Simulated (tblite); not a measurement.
C6H10NSi (doublet state).
Structure used (GFN2-xTB), in Å, numbered top down from 1:
```
atom  x, y, z in Å
C1    -3.7756    0.4698   -0.9194
C2    -2.5889    0.3002   -0.8235
C3    -1.1959    0.1158   -0.7431
C4    -0.5284   -0.2220    0.3718
C5    -1.2532   -0.4823    1.6551
Si6    1.3293   -0.4867    0.4224
N7     1.9690    0.4478   -0.8920
C8     3.2727    0.4950   -1.2775
H9    -4.8116    0.6145   -0.9983
H10   -0.6688    0.2713   -1.6772
H11   -1.0977   -1.5172    1.9594
H12   -2.3218   -0.3025    1.5549
H13   -0.8567    0.1513    2.4475
H14    1.8675   -0.0645    1.7293
H15    1.7246   -1.8878    0.1991
H16    1.4018    1.1746   -1.3022
H17    3.5787    1.1561   -2.0618
H18    3.9465   -0.2272   -0.8693
```

Computed with GFN2-xTB (tblite): harmonic, unscaled wavenumbers at the GFN2-xTB geometry, gas phase. Errors from tens to a few hundred cm⁻¹ against measured bands are possible. Modes of hydrogen on silicon can be 10 to 20 % off. One conformer, not necessarily the lowest. Open shells enter through the occupations alone, without spin polarisation, and single modes of such species can be off by tens of per cent.

Harmonic wavenumbers (cm⁻¹): 41.3, 76.5, 91.5, 116.7, 133.6, 157.4, 244.9, 265.0, 281.1, 287.7, 323.0, 341.2, 436.6, 453.7, 500.1, 508.4, 603.5, 626.2, 631.6, 707.9, 757.6, 790.2, 816.5, 827.5, 981.0, 1030.6, 1034.3, 1060.1, 1153.7, 1271.2, 1298.9, 1334.6, 1401.6, 1422.0, 1481.9, 1485.6, 1618.7, 2127.9, 2182.0, 2236.5, 2995.4, 3012.6, 3025.1, 3029.0, 3149.9, 3203.4, 3393.6, 3437.4.

A = 3468, B = 841.9, C = 692.6 MHz; mass 124.058 u (most abundant isotopes); point group C1, symmetry number 1; spin multiplicity 2.

What is the zero-point energy?

½Σν̃ = 29193 cm⁻¹ = 83.47 kcal/mol.

Entropy at 298.15 K, 1 bar (ideal gas, RRHO, classical rotation)?

Translation 40.39, rotation 29.45, vibration 36.18, spin (R ln 2) 1.38: S = 107.4 cal/(mol K).

And Cp and H(298.15 K) − H(0)?

Cp = 43.87 cal/(mol K), of which vibrations give 35.92 (their classical limit is 48 R = 95.4); H(298.15 K) − H(0) = 8.06 kcal/mol without the zero-point energy, 5.69 from vibrations.

Blend soft modes into free rotors: weight 1/[1 + (100 cm⁻¹/ν̃)⁴] for the oscillator and the rest for a rotor with moment μB/(μ + B), μ = h/(8π²ν), B = 10⁻⁴⁴ kg m². What vibrational entropy results?

33.49 cal/(mol K) in place of 36.18, which changes −T·S at 298.15 K by +0.80 kcal/mol.

How do the functions run with temperature in this model?

| T (K) | S (cal/(mol K)) | Cp (cal/(mol K)) | H − H(0) (kcal/mol) | G − H(0) (kcal/mol) | ln q(vib) |
| --- | --- | --- | --- | --- | --- |
| 150 | 83.1 | 28.1 | 2.67 | -9.79 | 3.74 |
| 250 | 100.1 | 39.2 | 6.06 | -18.97 | 7.05 |
| 400 | 121.5 | 52.4 | 12.98 | -35.64 | 11.82 |
| 600 | 145.3 | 64.8 | 24.79 | -62.40 | 17.70 |
| 900 | 174.1 | 76.8 | 46.18 | -110.47 | 25.51 |

q(vib) and H(0) count from the zero-point level.

Hindered rotation and anharmonicity are outside this model. Other conformers, if any are populated, would add a mixing term that is left out. The structure is chiral; the term R ln 2 for an equal mix with its mirror image is left out.

Hardware: Arm Neoverse N1, one thread, shared host with 64 logical CPUs at a one-minute load of 42. Cost: 1.1 s. This covers the Hessian and the dipole derivatives.
